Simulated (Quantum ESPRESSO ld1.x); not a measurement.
Values are calculated unless marked as measured or tabulated.
Er61+, configuration [He] 2s2 2p3 (the NIST ground configuration). Code: ld1.x of Quantum ESPRESSO 7.5. Model: scalar-relativistic Kohn-Sham, revPBE, spin-unpolarised, spherical densities, point nucleus.

Unscreened Slater integrals over Kohn-Sham orbitals (cm^-1). Empty in this configuration: 3p, 3s.

F0(3p,3p): 1037700
F2(3p,3p): 517350
F0(3p,3s): 1017300
G1(3p,3s): 650700
F0(3p,2p): 1366200
F2(3p,2p): 365250
G0(3p,2p): 144940
G2(3p,2p): 162590
F0(3p,2s): 1324700
G1(3p,2s): 115790
F0(3p,1s): 1594000
G1(3p,1s): 188690
F0(3s,3s): 1001400
F0(3s,2p): 1307100
G1(3s,2p): 140830
F0(3s,2s): 1279600
G0(3s,2s): 113370
F0(3s,1s): 1516800
G0(3s,1s): 85254
F0(2p,2p): 2710800
F2(2p,2p): 1289800
F0(2p,2s): 2501000
G1(2p,2s): 1418500
F0(2p,1s): 3677200
G1(2p,1s): 723760
F0(2s,2s): 2370200
F0(2s,1s): 3350000
G0(2s,1s): 348330
F0(1s,1s): 1.0242e+07

Derived for the open shells (J is the average intra-shell exchange parameter used in DFT+U). 2p: J = F2/5 = 258000 cm^-1.

The calculation behind this took 1.6 s on one thread (processor not recorded).
